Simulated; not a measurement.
Reactions of H$_{7}$InN$_{2}$OSi (`[NH2][In]([NH2])[O][SiH3]`).

Gas-phase electronic energies from the program, PBE0-D4/def2-TZVP geometries. CBS: MP2 limit from def2 TZ/QZ plus the TZ coupled-cluster correction, frozen cores. This one scheme is used for every species, atoms too. For atomizations the MP2-based limit and the directly extrapolated one differ by several kJ/mol either way, and by 10 to 25 for some Ge, Se and Sn compounds, so smaller differences from it don't rank the levels. Functionals use def2-TZVPP. No spin–orbit coupling; open shells (•) take unrestricted orbitals. Spin–orbit coupling would lower the free atoms: a little for O, Si; strongly for In. def2 core potentials past Kr. For In, Mg, Sn outer-core shells are correlated without core-valence functions, so the limit isn't a true one: a few kJ/mol of doubt a bond, and 10 to 20 or more in all where bonds break to atoms. One conformer a species, not always the lowest.

```json
{"reaction": "`[NH2][In]([NH2])[O][SiH3]` + CH₄ → `[CH3][In]([NH2])[O][SiH3]` + NH₃", "MP2/CBS(def2) (kJ/mol)": "18", "B2PLYP (kJ/mol)": "19", "r2SCAN-D4 (kJ/mol)": "18", "PBE-D4 (kJ/mol)": "15", "CCSD(T)/CBS(def2) (kJ/mol)": "18"}
{"reaction": "`[NH2][In]([NH2])[O][SiH3]` → `[NH2][In]([NH2])[OH]` + `[SiH2]`", "MP2/CBS(def2) (kJ/mol)": "367", "B2PLYP (kJ/mol)": "343", "r2SCAN-D4 (kJ/mol)": "363", "PBE-D4 (kJ/mol)": "333", "CCSD(T)/CBS(def2) (kJ/mol)": "346"}
{"reaction": "`[NH2][In]([NH2])[O][SiH3]` → 7 H• + In• + 2 N• + O• + Si•", "MP2/CBS(def2) (kJ/mol)": "3876", "B2PLYP (kJ/mol)": "3750", "r2SCAN-D4 (kJ/mol)": "3772", "PBE-D4 (kJ/mol)": "3826", "CCSD(T)/CBS(def2) (kJ/mol)": "3834"}
{"reaction": "`[NH2][In]([NH2])[O][SiH3]` + `C[O][Mg][OH]` → `C[O][Mg][O][SiH3]` + `[NH2][In]([NH2])[OH]`", "MP2/CBS(def2) (kJ/mol)": "-14", "B2PLYP (kJ/mol)": "-15", "r2SCAN-D4 (kJ/mol)": "-14", "PBE-D4 (kJ/mol)": "-14", "CCSD(T)/CBS(def2) (kJ/mol)": "-15"}
{"reaction": "`[NH2][In]([NH2])[O][SiH3]` + `N[SiH2]S` → `N[SiH2]S[SiH3]` + `[NH2][In]([NH2])[OH]`", "MP2/CBS(def2) (kJ/mol)": "42", "B2PLYP (kJ/mol)": "50", "r2SCAN-D4 (kJ/mol)": "41", "PBE-D4 (kJ/mol)": "28", "CCSD(T)/CBS(def2) (kJ/mol)": "46"}
{"reaction": "`[NH2][In]([NH2])[O][SiH3]` + `C[O][SnH]([Cl])[O]C` → `C[O][In]([NH2])[NH2]` + `C[O][SnH]([Cl])[O][SiH3]`", "MP2/CBS(def2) (kJ/mol)": "10", "B2PLYP (kJ/mol)": "10", "r2SCAN-D4 (kJ/mol)": "9", "PBE-D4 (kJ/mol)": "8", "CCSD(T)/CBS(def2) (kJ/mol)": "9"}
{"reaction": "`[NH2][In]([NH2])[O][SiH3]` + HCl → `[NH2][In]([Cl])[O][SiH3]` + NH₃", "MP2/CBS(def2) (kJ/mol)": "-106", "B2PLYP (kJ/mol)": "-110", "r2SCAN-D4 (kJ/mol)": "-113", "PBE-D4 (kJ/mol)": "-107", "CCSD(T)/CBS(def2) (kJ/mol)": "-106"}
{"reaction": "`[NH2][In]([NH2])[O][SiH3]` + H₂S → `[NH2][In]([NH2])[SH]` + `O[SiH3]`", "MP2/CBS(def2) (kJ/mol)": "-40", "B2PLYP (kJ/mol)": "-39", "r2SCAN-D4 (kJ/mol)": "-42", "PBE-D4 (kJ/mol)": "-45", "CCSD(T)/CBS(def2) (kJ/mol)": "-36"}
{"reaction": "`[NH2][In]([NH2])[O][SiH3]` + `CC[SiH3]` → `C[CH2][In]([NH2])[NH2]` + `[SiH3]O[SiH3]`", "MP2/CBS(def2) (kJ/mol)": "-39", "B2PLYP (kJ/mol)": "-37", "r2SCAN-D4 (kJ/mol)": "-31", "PBE-D4 (kJ/mol)": "-27", "CCSD(T)/CBS(def2) (kJ/mol)": "-35"}
{"reaction": "`[NH2][In]([NH2])[O][SiH3]` + `CC(C)BCl` → `C[CH](C)[In]([NH2])[NH2]` + `[SiH3]OBCl`", "MP2/CBS(def2) (kJ/mol)": "-60", "B2PLYP (kJ/mol)": "-59", "r2SCAN-D4 (kJ/mol)": "-57", "PBE-D4 (kJ/mol)": "-61", "CCSD(T)/CBS(def2) (kJ/mol)": "-58"}
```

Largest T1 diagnostic: 0.015, for `[NH2][In]([NH2])[OH]`.

Wall times of runs on species here (2 to 17 atoms): PBE-D4/def2-TZVPP single point (24 runs), 0.2 to 24 s each on 2 to 4 threads, plus one NVIDIA H100 GPU for 4 of the runs; PBE0-D4/def2-TZVPP single point (24 runs), 0.2 to 16 s each on 2 to 4 threads, plus one NVIDIA H100 GPU for 4 of the runs; r2SCAN-D4/def2-TZVPP single point (24 runs), 0.45 to 77 s each on 2 to 4 threads, plus one NVIDIA H100 GPU for 4 of the runs; CCSD(T)/def2-TZVPP single point (24 runs), 0.25 s to 22 min each on 2 to 4 threads, plus one NVIDIA H100 GPU for 6 of the runs; PBE0-D4/def2-TZVP relaxation (24 runs), 0.6 s to 3 min each on 2 to 4 threads, plus one NVIDIA H100 GPU for 4 of the runs; PBE0-D4/def2-TZVP vibrational analysis (20 runs), 0.9 s to 7.2 min each on 2 to 4 threads, plus one NVIDIA H100 GPU for one of the runs. They ran on various AMD EPYC, Arm Neoverse and Intel Xeon processors (where recorded). Some hosts and some GPUs were shared, so the times are rough. The program was a development build.
